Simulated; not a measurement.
Species: the technetium ion Tc14+. Configuration: [Ar] 3d10 4s1. Calculated with a radial shooting solver on a logarithmic mesh with Libxc functionals: non-relativistic Kohn-Sham, exchange-only PBE, spin-polarised, spherical densities, point nucleus; open shells are filled with parallel spins first (spin-orbit coupling, left out, can overturn this in heavy ions); relativity is left out, which matters for an element this heavy.

X-ray form factor f0, the Fourier transform of the density (f0(0) = 29):

sin(theta)/lambda (1/angstrom),f0 (electrons)
0.05,28.916
0.1,28.665
0.15,28.258
0.2,27.707
0.25,27.030
0.3,26.247
0.4,24.445
0.5,22.457
0.6,20.414
0.8,16.509
1,13.169
1.25,10.019
1.5,7.943
2,5.853

Timing: the run behind this took 0.15 s (wall time) on one thread of Arm Neoverse V2. The host was shared with other jobs.
